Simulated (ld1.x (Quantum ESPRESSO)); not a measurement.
# Pseudopotential generation for Ni: PAW, PBEsol, scalar-relativistic.

ld1.x (Quantum ESPRESSO) 7.5 input, shortened:

```
&input
   title='Ni', zed=28., rel=1, dft='PBESOL', iswitch=3,
   config='[Ar] 3d8.5 4s1.5 4p0'
 /
 &inputp
   pseudotype=3, lpaw=.true., tm=.true., lloc=-1, rcloc=0.90,
   nlcc=.false.,
   which_augfun='BESSEL', rmatch_augfun=0.95
 /
6
3S  1  0   2.00   0.00  1.00  1.00  0.0
4S  2  0   1.50   0.00  1.00  1.00  0.0
3P  2  1   6.00   0.00  1.20  1.45  0.0
4P  3  1   0.00   0.00  1.20  1.45  0.0
3D  3  2   8.50   0.00  1.05  1.45  0.0
3D  3  2   0.00   0.90  1.05  1.45  0.0
 &test
   configts(1)='3s2 3p6 3d8.5 4s1.5 4p0'
 /
```

All-electron outer shells of the reference configuration (PBEsol, scalar-relativistic, ld1.x):

```tsv
shell	level (eV)	outermost node (bohr)	outermost maximum (bohr)
2s	-977.84	0.07	0.21
2p	-841.17	–	0.16
3s	-108.06	0.30	0.64
3p	-68.61	0.27	0.65
3d	-6.61	–	0.63
4s	-5.05	0.92	2.29
4p	-0.93	1.01	3.38
```

(1) Does the generator finish with these settings?

Results:

(1) No. ld1.x (Quantum ESPRESSO) 7.5 stopped with "invmat: error in DGETRF": a PAW channel has rcut = rcutus, so it is not pseudised and its block of the matrix B = ⟨φ|χ⟩ is zero.

The calculation behind this lasted 0.09 s of wall time on one thread (processor not recorded).
